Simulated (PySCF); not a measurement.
# Sg⁶²⁺: ionisation energy

Sg⁶²⁺ [Kr] 4d8 [4d3/2^4 4d5/2^4, M_J = 4] → Sg⁶³⁺ [Kr] 4d7 [4d3/2^4 4d5/2^3, M_J = 9/2], as a difference of total energies. Computed with PySCF 2.14 in an even-tempered Gaussian basis (16 s from 11 bohr⁻², ratio 2.8; 14 p from 15 bohr⁻², ratio 2.8; 9 d from 15 bohr⁻², ratio 2.8; 3 f from 60 bohr⁻², ratio 3), with the two-component X2C-1e Hamiltonian. Correlated levels: [Ar] 3d10 frozen; the 88 highest virtual spinors dropped. "Screened" scales the spin-orbit matrix elements by Boettger's factors to mimic the two-electron term; Breit and QED terms are absent.

```json
{"method": "GHF (spin-free)", "ionisation energy (eV)": "4314.5"}
{"method": "GMP2 (spin-free)", "ionisation energy (eV)": "4314.9"}
{"method": "GHF (screened spin-orbit)", "ionisation energy (eV)": "4265.3"}
{"method": "GMP2 (screened spin-orbit)", "ionisation energy (eV)": "4265.6"}
```

Breit and QED terms and the two-electron picture change are absent.

The spin-free rows relax to the high-spin LS determinant and lack the spin-orbit shift.

The labels give the starting determinants; with spin-orbit coupling the two ends relaxed to ⟨J²⟩ = 20.00, ⟨L²⟩ = 13.84, ⟨S²⟩ = 2.13 and ⟨J²⟩ = 24.75, ⟨L²⟩ = 17.06, ⟨S²⟩ = 2.77.

For comparison: 4267 ± 15 eV (theoretical estimate listed by NIST; NIST Atomic Spectra Database, ionization energies).
